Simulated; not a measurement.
Results of a calculation; reference values are marked as such.
Species: the antimony ion Sb3+. Configuration: [Kr] 4d8 5s2 4f2 (not the ground configuration).

Level of theory: scalar-relativistic Kohn-Sham, PBE, spin-unpolarised, spherical densities, point nucleus (a radial shooting solver on a logarithmic mesh with Libxc functionals).

Energy parts (hartree):
| part | energy |
|---|---|
| total | -6475.42432 |
| kinetic | 6773.17715 |
| electron-nucleus | -15581.76385 |
| Hartree | 2501.44160 |
| exchange-correlation | -168.27922 |

Orbitals (lengths in bohr, moments of r in powers of bohr; r(max) is where P^2 peaks; r(90%) holds 90 % of the orbital's charge):
| orbital | occ. | eigenvalue (hartree) | <r> | <r^2> | r(max) | r(90%) |
|---|---|---|---|---|---|---|
| 1s | 2 | -1115.578 | 0.02842 | 0.001094 | 0.01835 | 0.0511 |
| 2s | 2 | -171.3369 | 0.1226 | 0.01773 | 0.1037 | 0.189 |
| 2p | 6 | -154.0068 | 0.1071 | 0.01401 | 0.08305 | 0.174 |
| 3s | 2 | -35.02162 | 0.3303 | 0.1247 | 0.2998 | 0.486 |
| 3p | 6 | -29.37274 | 0.3285 | 0.1252 | 0.2933 | 0.493 |
| 3d | 10 | -20.76264 | 0.3050 | 0.1103 | 0.2441 | 0.480 |
| 4s | 2 | -7.13873 | 0.7832 | 0.6926 | 0.7197 | 1.13 |
| 4p | 6 | -5.38700 | 0.8391 | 0.8017 | 0.7574 | 1.23 |
| 4d | 8 | -2.81527 | 0.9786 | 1.117 | 0.8311 | 1.49 |
| 5s | 2 | -1.66192 | 1.908 | 4.074 | 1.731 | 2.73 |
| 4f | 2 | -0.54222 | 2.428 | 7.452 | 1.803 | 4.12 |

The highest occupied level is 4f at -14.755 eV. Summed over all electrons, <r^2> = 40.41 bohr^2, which gives a Langevin (diamagnetic) susceptibility term of -32 x 10^-6 cm^3/mol. The density falls to 0.001 e/bohr^3 at r = 4.15 bohr.

Timing: the calculation behind this took 0.17 s of wall time on one thread (processor not recorded).
